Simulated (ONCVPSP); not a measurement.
**What the settings do to the ONCV potential of erbium**

Base potential:

Er, optimised norm-conserving Vanderbilt (ONCV), made with ONCVPSP 4.0.1 (LDA (Perdew-Zunger), fully relativistic). Core [Kr], reference 4d10 4f12 5s2 5p6 6s2. Waves: 5s+6s: rc 2.00 bohr, ncon 4, nbas 9, qcut 5.8 1/bohr, 3 projectors, debl 3.2 Ha; 5p: rc 2.15 bohr, ncon 3, nbas 7, qcut 5.7 1/bohr, 2 projectors, debl 2.7 Ha; 4d: rc 1.00 bohr, ncon 4, nbas 8, qcut 13.2 1/bohr, 2 projectors, debl 3.1 Ha; 4f: rc 1.05 bohr, ncon 5, nbas 9, qcut 18 1/bohr, 2 projectors, debl 3.6 Ha. Local part: polynomial inside 0.75 bohr (lpopt 5, dvloc0 4 Ha). Core correction: polynomial model core, fcfact 0.45.

Open shells are filled in proportion to 2j + 1.

In the d channel the program set the typed energies aside and used -5.943, 0.250 Ha (j = l + 1/2; the other j can differ).

All-electron outer shells of the reference configuration (LDA (Perdew-Zunger), scalar-relativistic, ld1.x):

```
shell  level (eV)  outermost node (bohr)  outermost maximum (bohr)
   4d     -165.20                   0.25                      0.51
   5s      -52.01                   0.60                      1.11
   5p      -26.52                   0.65                      1.28
   6s       -3.99                   1.52                      3.30
   4f       -3.35                      –                      0.51
```

Cutoffs, loose and tight: the cutoffs (Ha) at which the residual kinetic energy of the hardest occupied pseudo-wave falls to 1 and 0.1 mHa per electron. They do not see the model core or the augmentation charge, which bear on the density cutoff. Test errors are all-electron minus pseudo excitation energies from the reference, over the configurations 4d10 4f12 5s2 5p6 6s1; 4d10 4f12 5s2 5p6 6s0; 4d10 4f11 5s2 5p6 6s0; 4d10 4f12 5s2 5p6 6s0 6p1. A dash means not determined; rows that change the core or the reference have their own tests.

A true bound ghost makes a file unfit for plane-wave use even where its test errors are small: the radial tests pick states by their node count and pass the ghost by.

| change | outcome | cutoff, loose | cutoff, tight | bound ghosts | GHOST(+) flags above zero | largest test error (meV) |
| --- | --- | --- | --- | --- | --- | --- |
| base | generated, projector energies reset by the program | 136 Ha | 221 Ha | s, p3/2, p1/2 | none | tests left out (the all-electron energies of this program are off by 10 to 40 meV for near-neutral 4f atoms) |
| local potential polynomial inside 0.75 bohr (lpopt 5, dvloc0 1 Ha) | generated, projector energies reset by the program | 136 Ha | 221 Ha | s, p3/2, p1/2 | none | tests left out (the all-electron energies of this program are off by 10 to 40 meV for near-neutral 4f atoms) |
| local potential polynomial inside 0.70 bohr (lpopt 5, dvloc0 3 Ha) | generated, projector energies reset by the program | 136 Ha | 221 Ha | s, p3/2, p1/2 | none | tests left out (the all-electron energies of this program are off by 10 to 40 meV for near-neutral 4f atoms) |
| f: qcut 10.1 | failed: ERROR pspot: first pseudo wave function has node, program will stop | – | – | – | – | – |
| f: rc 0.96 | generated, projector energies reset by the program | 147 Ha | 365 Ha | s, p3/2, p1/2 | none | tests left out (the all-electron energies of this program are off by 10 to 40 meV for near-neutral 4f atoms) |
| core [Kr] 4d10, valence charge 22; reference 4f11 5s2 5p6 5d1 6s2; waves now 5s+6s: rc 2.35 bohr, ncon 4, nbas 9, qcut 3.9 1/bohr, 2 projectors; 5p: rc 2.15 bohr, ncon 4, nbas 7, qcut 8.1 1/bohr, 1 projector; 5d: rc 2.55 bohr, ncon 4, nbas 8, qcut 6.1 1/bohr, 2 projectors, debl 1.9 Ha; 4f: rc 0.75 bohr, ncon 3, nbas 7, qcut 20.8 1/bohr, 2 projectors, debl 0.8 Ha; local potential polynomial inside 0.70 bohr (lpopt 5, dvloc0 0 Ha) | generated | 191 Ha | 209 Ha | s, p3/2, p1/2 | d5/2, d3/2 | 3 of 4 tests not solved or not reliable |
| core correction polynomial model core, fcfact 0.52 | generated, projector energies reset by the program | 136 Ha | 221 Ha | s, p3/2, p1/2 | none | tests left out (the all-electron energies of this program are off by 10 to 40 meV for near-neutral 4f atoms) |
| f: debl 0.2 | generated, projector energies reset by the program | 136 Ha | 221 Ha | s, p3/2, p1/2 | none | tests left out (the all-electron energies of this program are off by 10 to 40 meV for near-neutral 4f atoms) |

Cost: 8 timed runs behind this (1 unconverged or failed) lasted 2.1 to 8.3 s of wall time each (median 7.6 s), on one thread (processor not recorded).
